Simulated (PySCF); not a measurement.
# Removing an electron from `FC(F)=C(F)CN[SiH3]`

Compound: C₃H₆F₃NSi.
Geometry (PBE0-D3(BJ)/def2-SVP, Å), atoms numbered from 1 in this order:
```xyz
14
C3H6F3NSi angstrom
F      2.979    0.595    0.874
C      2.488   -0.270    0.014
F      3.345   -1.215   -0.275
C      1.262   -0.167   -0.497
F      0.845   -1.105   -1.356
C      0.253    0.884   -0.173
N     -0.923    0.389    0.503
Si    -2.241   -0.425   -0.289
H      0.742    1.677    0.414
H     -0.059    1.349   -1.125
H     -0.757    0.173    1.481
H     -2.405    0.237   -1.618
H     -3.467   -0.247    0.547
H     -2.067   -1.897   -0.516
```

Level: wB97X-D/def2-SVPD (PySCF). Frontier orbitals with their largest atomic shares (Löwdin; up to four atoms above 4 %):

| orbital | ε (eV) | main atoms |
| --- | --- | --- |
| HOMO−3 | -11.79 | Si8 37 %, H14 21 %, H13 16 %, N7 11 % |
| HOMO−2 | -11.63 | Si8 40 %, H12 30 %, H13 19 %, N7 4 % |
| HOMO−1 | -9.55 | C4 22 %, N7 18 %, C2 17 %, F5 10 % |
| HOMO | -9.04 | ? |
| LUMO | 1.73 | Si8 23 %, C2 14 %, H11 10 %, C6 9 % |
| LUMO+1 | 2.16 | C2 32 %, C4 16 %, F1 9 %, Si8 8 % |
| LUMO+2 | 2.48 | Si8 49 %, H14 11 %, H12 11 %, H13 10 % |

Problem. What vertical ionisation energy does ΔSCF give, and how far is −ε(HOMO) from it?

Solution. ΔSCF: 9.23 eV (891 kJ/mol; threshold wavelength 134 nm); ⟨S²⟩ of the doublet left behind is 0.761, against 0.75 for a pure doublet. −ε(HOMO) is 9.04 eV, 0.19 eV below it. For the exact functional −ε(HOMO) would equal the first vertical ionisation energy; wB97X-D (range-separated hybrid) comes within 0.19 eV of that here. Holes in the HOMO−1 and HOMO−2 were tried too where these lie within 1.2 eV of the HOMO; the lowest converged state counts.

Problem. On which atoms does the HOMO lie?

Solution. N7 (silicon-bound nitrogen) 39 %, C4 (vinylic C–F carbon) 14 %, C2 (=CF2 carbon) 11 %, Si8 (SiH3 silicon) 8 %. The HOMO−1 lies 0.51 eV lower.

Problem. What total energies stand behind the ΔSCF value?

Solution. E(N) = -761.10491 Eh and E(N − 1) = -760.76574 Eh at the same geometry, 0.33917 Eh apart.

Problem. Shift the occupied levels rigidly so that −ε(HOMO) equals the ΔSCF value. What binding energies result?

Solution. The shift is +0.19 eV: HOMO 9.23, HOMO−1 9.74, HOMO−2 11.82, HOMO−3 11.98 eV. A rigid shift is only a rough guide to the deeper ionisations.

The structure is a single PBE0-D3(BJ)/def2-SVP conformer in the gas phase; no vibrational or solvent corrections.

These values come from a run that also computed excited states and ΔSCF ions. The run took 5.1 min on Arm Neoverse N1, one thread, shared host with 64 logical CPUs at a one-minute load of 61, and the process peaked at 0.94 GiB of memory.

The pairwise dispersion term of wB97X-D wasn't added to the energies; at a given geometry it leaves orbitals and properties as they are.
